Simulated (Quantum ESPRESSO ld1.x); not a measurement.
The neon ion Ne2+, configuration [He] 2s2 2p4. Method: Dirac Kohn-Sham, LDA (Slater exchange, Perdew-Zunger correlation), spin-unpolarised, spherical densities, point nucleus; open shells are shared between the two j in proportion to 2j + 1; computed with ld1.x of Quantum ESPRESSO 7.5.

Unscreened Slater integrals over Kohn-Sham orbitals (cm^-1). Large and small components are both included.

integral           value
F0(2p3/2,2p3/2)   249130
F2(2p3/2,2p3/2)   113490
F0(2p3/2,2p1/2)   249390
G2(2p3/2,2p1/2)   113530
F0(2p3/2,2s1/2)   242790
G1(2p3/2,2s1/2)   146270
F0(2p3/2,1s1/2)   353990
G1(2p3/2,1s1/2)    43920
F0(2p1/2,2p1/2)   249640
F0(2p1/2,2s1/2)   243020
G1(2p1/2,2s1/2)   146300
F0(2p1/2,1s1/2)   354820
G1(2p1/2,1s1/2)    44096
F0(2s1/2,2s1/2)   239180
F0(2s1/2,1s1/2)   339070
G0(2s1/2,1s1/2)    26419
F0(1s1/2,1s1/2)  1303700

Run time: the calculation behind this needed 0.6 s (wall time) on one thread of Intel Xeon at 2.6 GHz. The host was shared with other jobs.
